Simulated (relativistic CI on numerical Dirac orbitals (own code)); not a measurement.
Sensitivity of the levels of Mc34+ to α and to the nuclear radius

These numbers are calculated, not measured: Dirac-Coulomb-Breit CI, orbitals from a KLI potential per configuration, derivatives by finite differences, unscaled Slater integrals, QED left out (own radial code, finite nucleus).

Configurations in the expansion (outside the closed core [Xe] 4f14): 5d10 5f 6s2, 5d10 5f3, 5d10 5f2 6s, 5d10 5f 6s 6p, 5d10 5f2 6p, 5d10 5f 6p2, 5d10 6s2 6p, 5d9 5f2 6s2. Levels of other configurations are missing.

With x = (α/α₀)² − 1 an excitation energy changes as ω = ω₀ + qx; K = 2q/ω₀ is the relative enhancement. Terms are leading LS components, so labels can repeat. The field-shift factor is F = δν/δ⟨r²⟩ for the transition from the lowest level.

Lowest level 5d10 5f3 4I°_9/2.

| Level | ω₀ (cm⁻¹) | q (cm⁻¹) | K | F (GHz/fm²) |
| --- | --- | --- | --- | --- |
| 5d10 5f3 2D°_3/2 | 32016.4 | -3513 | -0.219 | 11.7 |
| 5d10 5f3 4G°_5/2 | 52773.2 | -2087 | -0.0791 | 36.3 |
| 5d10 5f3 4I°_11/2 | 76039.5 | 71040 | 1.87 | 60.3 |
| 5d10 5f3 2G°_9/2 | 93437.5 | 67850 | 1.45 | 62.8 |
| 5d10 5f3 4F°_5/2 | 104872.0 | 69400 | 1.32 | 66.1 |
| 5d10 5f3 2K°_13/2 | 104927.9 | 73420 | 1.4 | 68.8 |
| 5d10 5f3 4S°_3/2 | 105352.3 | 67170 | 1.28 | 71.6 |
| 5d10 5f3 2G°_7/2 | 107186.9 | 69160 | 1.29 | 66.3 |
| 5d10 5f3 4G°_7/2 | 121083.8 | 71810 | 1.19 | 75.4 |
| 5d10 5f3 2L°_15/2 | 121276.8 | 73090 | 1.21 | 67.8 |
| 5d10 5f3 4D°_5/2 | 131063.9 | 65470 | 0.999 | 73.1 |
| 5d10 5f3 4D°_1/2 | 131324.8 | 69150 | 1.05 | 68 |
| 5d10 5f3 4D°_3/2 | 131652.9 | 66840 | 1.02 | 70.9 |

At this charge transitions that keep the count of f electrons are usually good to a few per cent. Terms inside the open d or f shell come out 10 to 20 % too wide with unscaled integrals. Levels that differ in their count of f electrons can be misplaced by several ten thousand cm⁻¹, since the correlation energy of f electrons is missing or only estimated; rates across such gaps can be off by orders of magnitude.
